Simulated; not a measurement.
Lr, configuration [Rn] 5f14 7s2 7p1. Calculated with a radial shooting solver on a logarithmic mesh with Libxc functionals: Dirac Kohn-Sham, PBE, spin-unpolarised, spherical densities, finite nucleus; open shells are shared between the two j in proportion to 2j + 1; Fermi nuclear charge, rms radius 5.95 fm (estimated from 0.836 A^(1/3) + 0.57 fm).

Radial electron density D(r) = 4 pi r^2 rho(r):

r (bohr),D(r) (e/bohr)
0.001131,50.08
0.001338,60.10
0.001571,70.94
0.001858,83.63
0.002198,97.48
0.0026,112.1
0.003076,127.1
0.003638,141.4
0.004304,154.3
0.005091,164.4
0.006023,170.8
0.007124,172.5
0.008428,169.6
0.00997,163.0
0.0117,155.4
0.01384,149.3
0.01637,148.6
0.01937,156.1
0.02291,171.1
0.0271,189.1
0.03206,202.4
0.03792,203.7
0.04486,191.9
0.05307,175.3
0.06277,167.6
0.07426,177.4
0.08784,196.6
0.1031,204.2
0.1219,186.8
0.1442,154.4
0.1706,135.6
0.2019,143.0
0.2388,154.9
0.2825,141.6
0.3341,104.2
0.3953,70.31
0.4676,57.57
0.5531,57.13
0.6543,53.48
0.774,43.47
0.9083,32.86
1.074,23.78
1.271,16.59
1.503,10.66
1.779,6.159
2.104,3.343
2.489,1.921
2.944,1.293
3.483,0.9592
4.12,0.6851
4.873,0.4390
5.765,0.2503
6.765,0.1332
8.003,0.06207
9.467,0.02533
11.2,0.008552
13.25,0.002243
15.67,0.0004337

D(r) has 5 maxima, at r = 0.00696, 0.0356, 0.101, 0.243, 0.549 bohr, and minima at 0.0154, 0.0623, 0.175, 0.502 bohr, inside which lie 2.16, 10.72, 30.24, 64.18 electrons.

The calculation behind this needed 0.28 s (wall time) on one thread (processor not recorded).
